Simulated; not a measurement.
ClGe, charge +1, singlet, at a GFN2-xTB geometry (a state made from the parent by changing its charge); PBE/cc-pVTZ.

The program was given this input:
Input:
```yaml
crystal:
  periodic: [false, false, false]
  atoms:
    - {symbol: Cl, position_ang: [-0.00000000, -0.00000000, -1.31702698]}
    - {symbol: Ge, position_ang: [0.00000000, 0.00000000, 0.69967058]}
basis:
  gaussian:
    orbitals: cc-pVTZ
hamiltonian:
  xc: pbe
total_charge: 1
scf: {lower_state_search: off}
```

It wrote (shortened):

```
Functional definition: PBE
these checks for a lower state are left out or cut short: stability, starts, cluster_reference, orbital_swaps, neighbouring_geometries, increment
630 factors; their error is unknown
mean field evaluation 1: about -69015.3156 eV, gradient 4.9e1 eV
mean field evaluation 2: about -68926.6621 eV, gradient 1.5e2 eV
mean field evaluation 4: about -69021.0726 eV, gradient 1.3e1 eV
mean field evaluation 8: about -69021.5463 eV, gradient 4.8e-2 eV
mean field evaluation 16: about -69021.5317 eV, gradient 3.9e-6 eV
mean field -69021.53170275 eV, -2536.4945056015 hartree, gradient 4.4e-7 eV, S^2 0.000000; 0 other end points of the search recorded, 0 dependent functions left out
reference -69021.53173170 eV, -2536.4945066653 hartree; 24, 24 occupied and 53, 53 virtual orbitals, 630 factors
Total energy: -69021.53173170 eV, -2536.4945066653 hartree
Checks for a lower state left out: stability, starts, cluster_reference, orbital_swaps, neighbouring_geometries, increment
```
